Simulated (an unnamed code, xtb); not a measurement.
Two isomers of C3H3BrF2O

We compare a, `CC(F)(F)C(=O)Br`, a singlet, with b, `O=CCC(F)(F)Br`, a singlet. Both are isolated molecules in the gas phase, relaxed with PBE0-D3(BJ)/def2-SVP; the shapes shown needn't be the lowest conformers.

a (Å):

```xyz
10

C    -0.2393    0.4802    1.1071
C     0.5074   -0.8062    0.9125
C    -0.0120   -1.6193   -0.2974
Br    0.9732   -3.2574   -0.5589
F     1.8204   -0.5722    0.7122
F     0.3982   -1.5935    2.0027
O    -0.9099   -1.2921   -0.9904
H     0.1805    0.9912    1.9837
H    -1.3046    0.2772    1.2722
H    -0.1304    1.1174    0.2207
```

b (Å):

| atom | x (Å) | y (Å) | z (Å) |
| --- | --- | --- | --- |
| C | -2.6242 | 0.9501 | 0.0059 |
| C | -1.1137 | 0.9775 | -0.0911 |
| C | -0.4348 | -0.1608 | 0.6246 |
| Br | -1.0044 | -1.8866 | -0.1010 |
| F | 0.8901 | -0.0742 | 0.5140 |
| F | -0.7364 | -0.1446 | 1.9282 |
| O | -3.3377 | 1.4221 | -0.8327 |
| H | -3.0366 | 0.4847 | 0.9360 |
| H | -0.8100 | 1.0043 | -1.1459 |
| H | -0.7585 | 1.9070 | 0.3906 |

Quicker runs give these differences E(b) − E(a): GFN2-xTB +9.9 kcal/mol; HF/STO-3G +9.0 kcal/mol (at GFN2-xTB geometries); r2SCAN-D4/def2-SVP +13.0 kcal/mol (at GFN2-xTB geometries).

**Question.** Estimate E(b) − E(a) at the level CCSD(T)/def2-SVP + ΔMP2/def2-TZVPP.

**Answer.** Calculated at CCSD(T)/def2-SVP + ΔMP2/def2-TZVPP: E(b) − E(a) = +10.2 kcal/mol, so structure a lies lower.

The same difference at several levels:

| level | geometry | E(b) − E(a) (kcal/mol) | departure from the last row (kcal/mol) | job, with rough time for the two |
| --- | --- | --- | --- | --- |
| GFN2-xTB | GFN2-xTB | +9.9 | −0.3 | optimisation |
| HF/STO-3G | GFN2-xTB | +9.0 | −1.1 | single point, 0.38 s |
| r2SCAN-D4/def2-SVP | GFN2-xTB | +13.0 | +2.9 | single point, 3.1 s |
| PBE0-D3(BJ)/def2-SVP | PBE0-D3(BJ)/def2-SVP | +11.2 | +1.0 | optimisation, 35 s |
| HF/def2-SVP | PBE0-D3(BJ)/def2-SVP | +9.3 | −0.9 | part of the CCSD(T) run |
| MP2/def2-SVP | PBE0-D3(BJ)/def2-SVP | +11.5 | +1.3 | part of the CCSD(T) run |
| CCSD(T)/def2-SVP | PBE0-D3(BJ)/def2-SVP | +10.9 | +0.8 | single point |
| CCSD(T)/def2-SVP + ΔMP2/def2-TZVPP | PBE0-D3(BJ)/def2-SVP | +10.2 |  | single point, 70 s |

As drawn, both hold the same kinds of bond in the same numbers. Structure a has 1 methyl group, b 0.

The levels shown agree on the order. The largest departure from CCSD(T)/def2-SVP + ΔMP2/def2-TZVPP is that of r2SCAN-D4/def2-SVP, 2.9 kcal/mol. A small imaginary or near-zero mode remains, so no thermal terms are given. The last row adds to CCSD(T) the change of the MP2 difference between the two basis sets, here −0.8 kcal/mol.

The correlated steps freeze 15 core orbitals; the filled d shell of Br is correlated, in a basis made for valence electrons. Run with the unnamed code, xtb 6.7.1; the last row on 4 threads of Arm Neoverse V2 on a shared host.
